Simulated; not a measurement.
Results of a calculation; reference values are marked as such.
Species: neutral oganesson. Configuration: [Rn] 5f14 6d10 7s2 7p6 (a chosen configuration; the ground configuration is not known). Level of theory: scalar-relativistic Kohn-Sham, LDA (Slater exchange, VWN5 correlation), spin-unpolarised, spherical densities, finite nucleus; Fermi nuclear charge, rms radius 6.14 fm (estimated from 0.836 A^(1/3) + 0.57 fm) (a radial shooting solver on a logarithmic mesh with Libxc functionals).

Normalised radial functions P(r) = r R(r), r in bohr:

```
   r/bohr * 5f, o 6d, + 7p (the largest magnitude, 1.26, reaches the edge; | marks zero, & curves that meet)
 0.002419                             &
 0.003879                             &
 0.006219                             &+
  0.00997                             &+
  0.01598                             *o+
  0.02583                             * &
  0.04141                             + *  o
  0.06639                           + |     &
   0.1064                            +|o            *
   0.1706                     o       |  +              *
   0.2736                            &*
   0.4386  *                      +   |           o
   0.7088   *                   o     |     +
    1.136       o             *       |+
    1.822                &           *|
    2.921                +          o *
    4.682                        +    &
    7.507                            +&
```

5f: eigenvalue -154.99 eV, 1 radial node at r = 0.275 bohr, <r> = 0.611 bohr, 90 % of the charge inside 0.908 bohr. 6d: eigenvalue -36.281 eV, 3 radial nodes at r = 0.110, 0.277, 0.634 bohr, <r> = 1.30 bohr, 90 % of the charge inside 1.89 bohr. 7p: eigenvalue -7.313 eV, 5 radial nodes at r = 0.0420, 0.119, 0.262, 0.540, 1.18 bohr, <r> = 2.69 bohr, 90 % of the charge inside 3.98 bohr.

Time and hardware: the run behind this took 0.2 s on one thread (processor not recorded).
